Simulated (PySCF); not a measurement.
A series of related molecules.

All values: PBE0/def2-SVPD (PySCF) at GFN2-xTB geometries, gas phase, one conformer each. Core orbitals are frozen in the response; Δα² is half the sum of the squared differences of the principal polarisabilities.

(1) Rank by polarisability anisotropy Δα, highest first.
A. `[CH3:1][S:2][c:3]1[cH:4][cH:5][p:6][cH:7][n:8]1` with C1–S2–C3–C4 180°
B. `N#CC1=NC=PC=C1`
C. `Clc1ccpcn1`
D. `FC(F)(F)c1ccpcn1`
E. `[CH3:1][S:2][c:3]1[cH:4][cH:5][p:6][c:7]([Cl:8])[n:9]1` with C1–S2–C3–C4 180°

(2) Rank by mean static polarisability, lowest first.
A. `N#Cc1ccpcn1`
B. `CSc1ccpcn1`
C. `FC(F)(F)C1=NC=PC=C1`
D. `Clc1ccpcn1`
E. `CSC1=NC(Cl)=PC=C1`

(3) Rank by HOMO–LUMO gap, highest first.
A. `Clc1ccpcn1`
B. `FC(F)(F)C1=NC=PC=C1`
C. `CSC1=NC(Cl)=PC=C1`
D. `p1ccc(nc1)SC`
E. `N#Cc1ccpcn1`

## Answers

(1) E (13.41 Å³), A (13.07 Å³), B (11.31 Å³), C (9.67 Å³), D (7.63 Å³).

(2) C (13.26 Å³), D (13.60 Å³), A (13.94 Å³), B (17.26 Å³), E (19.62 Å³).

(3) A (5.33 eV), B (5.18 eV), E (4.92 eV), D (4.68 eV), C (4.52 eV).

All values together:

```tsv
SMILES	change	formula	μ (D)	HOMO (eV)	LUMO (eV)	α (Å³)	Δα (Å³)	electrons	α per electron (Å³)
CSc1ccpcn1	parent	C5H6NPS	0.78	-6.40	-1.71	17.26	13.07	74	0.233
N#Cc1ccpcn1	SCH3 replaced by CN	C5H3N2P	4.41	-7.87	-2.95	13.94	11.31	62	0.225
FC(F)(F)c1ccpcn1	SCH3 replaced by CF3	C5H3F3NP	3.09	-7.74	-2.56	13.26	7.63	82	0.162
CSc1ccpc(Cl)n1	H replaced by Cl	C5H5ClNPS	2.11	-6.55	-2.03	19.62	13.41	90	0.218
Clc1ccpcn1	SCH3 replaced by Cl	C4H3ClNP	2.09	-7.47	-2.14	13.60	9.67	66	0.206
```

Conformers: `[CH3:1][S:2][c:3]1[cH:4][cH:5][p:6][cH:7][n:8]1` with C1–S2–C3–C4 180°; `[CH3:1][S:2][c:3]1[cH:4][cH:5][p:6][c:7]([Cl:8])[n:9]1` with C1–S2–C3–C4 180°.

Give the shifts from the parent, `CSc1ccpcn1`.

```
          SMILES  change in μ (D)  change in HOMO (eV)  change in LUMO (eV)  change in mean α (Å³)
     N#Cc1ccpcn1            +3.63                -1.47                -1.24                  -3.32
FC(F)(F)c1ccpcn1            +2.31                -1.34                -0.85                  -4.00
  CSc1ccpc(Cl)n1            +1.33                -0.15                -0.32                  +2.36
      Clc1ccpcn1            +1.31                -1.07                -0.43                  -3.66
```

Run times: 5 timed runs behind this (TDDFT PBE0/def2-SVPD; inputs of 10 to 14 atoms) took 16 to 92 s of wall time each (median 57 s), on one thread of Arm Neoverse V1 or Arm Neoverse V2 (where recorded). Some hosts were shared, so the times are rough.
